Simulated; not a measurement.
These are frozen-core CCSD(T)/cc-pVTZ // PBE0-D3(BJ)/def2-TZVP values and carry that method's errors. The restricted HF reference is unstable towards unrestricted orbitals.

Input:
```yaml
crystal:
  periodic: [false, false, false]
  atoms:
    - { symbol: C, position_ang: [-1.215834, 0.520494, -0.030464] }
    - { symbol: C, position_ang: [-1.01045, -0.852351, -0.003115] }
    - { symbol: N, position_ang: [0.206063, -1.381191, 0.027541] }
    - { symbol: C, position_ang: [1.215834, -0.520494, 0.030464] }
    - { symbol: C, position_ang: [1.010449, 0.852351, 0.003115] }
    - { symbol: N, position_ang: [-0.206064, 1.381191, -0.027541] }
    - { symbol: H, position_ang: [-2.220182, 0.933027, -0.055281] }
    - { symbol: H, position_ang: [-1.850554, -1.540613, -0.006082] }
    - { symbol: H, position_ang: [2.220182, -0.933027, 0.055281] }
    - { symbol: H, position_ang: [1.850553, 1.540613, 0.006081] }
basis:
  gaussian: { orbitals: cc-pVTZ }
correlation:
  method: ccsd_t
```

Output:

```
Functional definition: HF
1384 factors; integrals over basis functions are off by at most 1.0e-3 eV
mean field evaluation 1: about -7146.9831 eV, gradient 3.2e1 eV
mean field evaluation 2: about -7147.4090 eV, gradient 3.2e1 eV
mean field evaluation 4: about -7150.2572 eV, gradient 5.1e0 eV
mean field evaluation 8: about -7150.3258 eV, gradient 2.8e-1 eV
mean field evaluation 16: about -7146.9838 eV, gradient 3.2e1 eV
mean field -7150.32639610 eV, -262.7696483915 hartree, gradient 2.6e-6 eV, S^2 0.000000; 0 other end points of the search recorded, 0 dependent functions left out; unrestricted orbitals would lower it
6 core orbitals not correlated
reference -7150.32639610 eV, -262.7696483915 hartree; 15, 15 occupied and 215, 215 virtual orbitals, 1384 factors
second order -27.68406425 eV of doubles, -0.00000000 eV of singles
cycle   1  -27.03186934 eV  change    6.5e-1 eV  update   1.3e-1
cycle   2  -27.82889685 eV  change   -8.0e-1 eV  update   4.1e-2
cycle   3  -27.98781119 eV  change   -1.6e-1 eV  update   1.6e-2
cycle   4  -27.97944289 eV  change    8.4e-3 eV  update   4.5e-3
cycle   5  -27.98069319 eV  change   -1.3e-3 eV  update   1.9e-3
cycle   6  -27.98192900 eV  change   -1.2e-3 eV  update   4.3e-4
cycle   7  -27.98175611 eV  change    1.7e-4 eV  update   1.5e-4
cycle   8  -27.98173711 eV  change    1.9e-5 eV  update   3.8e-5
cycle   9  -27.98175576 eV  change   -1.9e-5 eV  update   1.4e-5
perturbative correction -1.51766970 eV, -0.0557733329 hartree
Total energy: -7179.82582157 eV, -263.8537322819 hartree
```

Cost: around 3 core-minutes (rough).
